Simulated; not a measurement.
All-electron atom: No+ in [Rn] 5f13 7s2 (not the ground configuration). Calculated with a radial shooting solver on a logarithmic mesh with Libxc functionals: Dirac Kohn-Sham, PBEsol, spin-unpolarised, spherical densities, point nucleus; open shells fill j = l - 1/2 first.

X-ray form factor f0, the Fourier transform of the density (f0(0) = 101):

sin(theta)/lambda (1/angstrom)  f0 (electrons)
0.05                                    99.742
0.1                                     96.465
0.15                                    92.122
0.2                                     87.389
0.25                                    82.584
0.3                                     77.872
0.4                                     69.191
0.5                                     61.869
0.6                                     55.865
0.8                                     46.762
1                                       40.148
1.25                                    33.885
1.5                                     28.862
2                                       21.149

The calculation behind this took 0.43 s of wall time on one thread (processor not recorded).
